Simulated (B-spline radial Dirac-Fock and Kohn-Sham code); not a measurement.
**Dipole and non-dipole photoemission parameters of Es³⁺ 4p3/2**

System: einsteinium as Es³⁺, configuration [Rn] 5f10; threshold 1348.9 eV (orbital energy of the model). The computed values come from a radial B-spline solver: Dirac-Hartree-Slater photoionisation with a Latter tail; cross sections with all multipoles, angular parameters from the dipole term and its interference with E2.

For linearly polarised light dσ/dΩ = σ/(4π) [1 + β P₂(cos θ) + (δ + γ cos²θ) sin θ cos φ], with θ from the polarisation vector and φ the angle between the beam and the projection of the electron momentum on the plane normal to the polarisation.

| hν (eV) | σ (kb) | β | γ | δ |
| --- | --- | --- | --- | --- |
| 2000 | 81.1 | 0.824 | 0.404 | 0.071 |
| 2640 | 54.5 | 1.172 | 0.389 | 0.018 |
| 2830 | 49.0 | 1.234 | 0.354 | 0.011 |
| 2880 | 47.7 | 1.249 | 0.344 | 0.010 |
| 2890 | ? | ? | ? | ? |
| 3850 | 29.8 | 1.445 | 0.156 | -0.002 |
| 4000 | 27.9 | 1.466 | 0.131 | -0.002 |
| 4100 | 26.7 | 1.478 | 0.115 | -0.003 |
| 4830 | 19.8 | 1.552 | 0.023 | -0.001 |
| 5330 | 16.5 | 1.590 | -0.018 | 0.002 |
| 5414.7 | 16.0 | 1.596 | -0.023 | 0.002 |
| 6790 | 10.4 | 1.665 | -0.059 | 0.011 |
| 7270 | 9.11 | 1.683 | -0.053 | 0.014 |
| 8047.8 | 7.42 | 1.705 | -0.028 | 0.018 |
| 8430 | 6.74 | 1.714 | -0.009 | 0.020 |
| 8770 | 6.20 | 1.721 | 0.010 | 0.022 |
| 12000 | 3.13 | 1.762 | 0.270 | 0.035 |

Task: Give the values at 2890 eV.

Result: σ = 47.5 kb, β = 1.252, γ = 0.342, δ = 0.010.
